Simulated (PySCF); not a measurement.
Calibrating a computed adiabatic ionisation energy

Level of theory: ωB97X-D3(BJ)/ma-def2-TZVP single points in PySCF, grid level 2; every species was optimised with PBE0-D3(BJ)/def2-SVP. ωB97X-D3(BJ) is ωB97X-V with D3(BJ) in place of VV10. Zero-point energies come from unscaled PBE0-D3(BJ)/def2-SVP harmonic frequencies.

```json
{"molecule": "1,4-dibromobenzene, `Brc1ccc(Br)cc1` (C6H4Br2)", "computed / eV": "8.79", "measured / eV": "8.82"}
{"molecule": "chlorotrifluoroethylene, `FC(F)=C(F)Cl` (C2ClF3)", "computed / eV": "9.60", "measured / eV": "?"}
{"molecule": "vinyl bromide, `C=CBr` (C2H3Br)", "computed / eV": "9.68", "measured / eV": "9.82"}
{"molecule": "allyl bromide, `C=CCBr` (C3H5Br)", "computed / eV": "9.93", "measured / eV": "9.96"}
{"molecule": "2-bromopropane, `CC(C)Br` (C3H7Br)", "computed / eV": "10.18", "measured / eV": "10.10"}
{"molecule": "1-bromopropane, `CCCBr` (C3H7Br)", "computed / eV": "10.27", "measured / eV": "10.18"}
{"molecule": "tribromofluoromethane, `FC(Br)(Br)Br` (CBr3F)", "computed / eV": "10.74", "measured / eV": "10.67"}
```

Task: Fit a straight line to the complete rows and predict the measured value of chlorotrifluoroethylene, `FC(F)=C(F)Cl` (C2ClF3).

Result: measured = 0.791 + 0.9197·computed (6 points, rms 0.07 eV, correlation 0.993). At 9.60 this gives 9.62 eV; the measured value is 9.81 eV, so the fit is off by 0.19.

Measured values: NIST Chemistry WebBook, evaluated or the median of agreeing entries.

Notes. 1-bromopropane: the relaxed radical cation lies 0.03 eV above the vertical state, which can't hold for one state at its own minimum: the structure, made at another level, misses this level's minimum.

(chlorotrifluoroethylene) Hardware: 1 thread of Arm Neoverse V2, shared with other jobs. Command: `OMP_NUM_THREADS=1 python redox_run.py task.json out`. Structures, frequencies and single points: 5.3 min.
